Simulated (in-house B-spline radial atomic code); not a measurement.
Ionisation energies with and without relativity, with size and susceptibility from the Dirac run. Dirac energy differences include first-order Breit, QED and recoil terms. NIST's values go from ground level to ground level; the uncertainty of those that are theory runs from under 0.1 % in few-electron ions to several per cent in heavy many-electron ones. Computed with a radial B-spline atomic code at the basis-set limit: non-relativistic Hartree-Fock and Dirac-Hartree-Fock, averages of the configuration (point nuclei without relativity, finite nuclei with it).

```json
{"ion": "He+", "configuration": "1s1", "configuration after": "bare", "ionisation non-relativistic (eV)": "54.42", "ionisation Dirac Breit and QED (eV)": "54.42", "tabulated value (eV)": "54.41777", "tabulated kind": "tabulated theory", "radius at density 0.001 (bohr)": "1.961", "diamagnetic susceptibility (10⁻⁶ cm³/mol)": "-0.59392"}
{"ion": "Ne+", "configuration": "[He] 2s2 2p5", "configuration after": "[He] 2s2 2p4", "ionisation non-relativistic (eV)": "?", "ionisation Dirac Breit and QED (eV)": "?", "tabulated value (eV)": "?", "tabulated kind": "measured", "radius at density 0.001 (bohr)": "?", "diamagnetic susceptibility (10⁻⁶ cm³/mol)": "?"}
{"ion": "Se+", "configuration": "[Ar] 3d10 4s2 4p3", "configuration after": "[Ar] 3d10 4s2 4p2", "ionisation non-relativistic (eV)": "19.52", "ionisation Dirac Breit and QED (eV)": "19.52", "tabulated value (eV)": "21.196", "tabulated kind": "measured", "radius at density 0.001 (bohr)": "3.919", "diamagnetic susceptibility (10⁻⁶ cm³/mol)": "-24.765"}
{"ion": "Rh+", "configuration": "[Kr] 4d8", "configuration after": "[Kr] 4d7", "ionisation non-relativistic (eV)": "17.75", "ionisation Dirac Breit and QED (eV)": "17.41", "tabulated value (eV)": "18.08", "tabulated kind": "semi-empirical", "radius at density 0.001 (bohr)": "3.673", "diamagnetic susceptibility (10⁻⁶ cm³/mol)": "-28.589"}
{"ion": "Ag+", "configuration": "[Kr] 4d10", "configuration after": "[Kr] 4d9", "ionisation non-relativistic (eV)": "20.31", "ionisation Dirac Breit and QED (eV)": "19.90", "tabulated value (eV)": "21.4844", "tabulated kind": "measured", "radius at density 0.001 (bohr)": "3.509", "diamagnetic susceptibility (10⁻⁶ cm³/mol)": "-27.24"}
{"ion": "In+", "configuration": "[Kr] 4d10 5s2", "configuration after": "[Kr] 4d10 5s1", "ionisation non-relativistic (eV)": "16.28", "ionisation Dirac Breit and QED (eV)": "17.02", "tabulated value (eV)": "18.87041", "tabulated kind": "measured", "radius at density 0.001 (bohr)": "4.074", "diamagnetic susceptibility (10⁻⁶ cm³/mol)": "-32.729"}
{"ion": "Ba+", "configuration": "[Xe] 6s1", "configuration after": "[Kr] 4d10 5s2 5p6", "ionisation non-relativistic (eV)": "9.06", "ionisation Dirac Breit and QED (eV)": "9.36", "tabulated value (eV)": "10.00383", "tabulated kind": "measured", "radius at density 0.001 (bohr)": "4.752", "diamagnetic susceptibility (10⁻⁶ cm³/mol)": "-53.613"}
{"ion": "At+", "configuration": "[Xe] 4f14 5d10 6s2 6p4", "configuration after": "[Xe] 4f14 5d10 6s2 6p3", "ionisation non-relativistic (eV)": "?", "ionisation Dirac Breit and QED (eV)": "?", "tabulated value (eV)": "?", "tabulated kind": "semi-empirical", "radius at density 0.001 (bohr)": "?", "diamagnetic susceptibility (10⁻⁶ cm³/mol)": "?"}
{"ion": "Cf+", "configuration": "[Rn] 5f10 7s1", "configuration after": "[Rn] 5f10", "ionisation non-relativistic (eV)": "9.54", "ionisation Dirac Breit and QED (eV)": "11.24", "tabulated value (eV)": "12", "tabulated kind": "semi-empirical", "radius at density 0.001 (bohr)": "4.481", "diamagnetic susceptibility (10⁻⁶ cm³/mol)": "-55.64"}
{"ion": "Es+", "configuration": "[Rn] 5f11 7s1", "configuration after": "[Rn] 5f11", "ionisation non-relativistic (eV)": "?", "ionisation Dirac Breit and QED (eV)": "?", "tabulated value (eV)": "?", "tabulated kind": "semi-empirical", "radius at density 0.001 (bohr)": "?", "diamagnetic susceptibility (10⁻⁶ cm³/mol)": "?"}
{"ion": "Sg+", "configuration": "[Rn] 5f14 6d3 7s2", "configuration after": "[Rn] 5f14 6d3 7s1", "ionisation non-relativistic (eV)": "12.24", "ionisation Dirac Breit and QED (eV)": "15.84", "tabulated value (eV)": "17.1", "tabulated kind": "semi-empirical", "radius at density 0.001 (bohr)": "4.503", "diamagnetic susceptibility (10⁻⁶ cm³/mol)": "-57.842"}
```

Fill in the row of Ne+.

ionisation non-relativistic (eV): 41.05; ionisation Dirac Breit and QED (eV): 41.02; tabulated value (eV): 40.96297; radius at density 0.001 (bohr): 2.578; diamagnetic susceptibility (10⁻⁶ cm³/mol): -5.346.

Fill in the row of At+.

ionisation non-relativistic (eV): 17.77; ionisation Dirac Breit and QED (eV): 18.10; tabulated value (eV): 17.88; radius at density 0.001 (bohr): 4.343; diamagnetic susceptibility (10⁻⁶ cm³/mol): -50.983.

Fill in the row of Es+.

ionisation non-relativistic (eV): 9.61; ionisation Dirac Breit and QED (eV): 11.38; tabulated value (eV): 12.2; radius at density 0.001 (bohr): 4.45; diamagnetic susceptibility (10⁻⁶ cm³/mol): -54.707.

Time and hardware: 42 timed runs behind this took 0.02 to 3.4 s of wall time each (median 0.21 s), on one thread (processor not recorded).
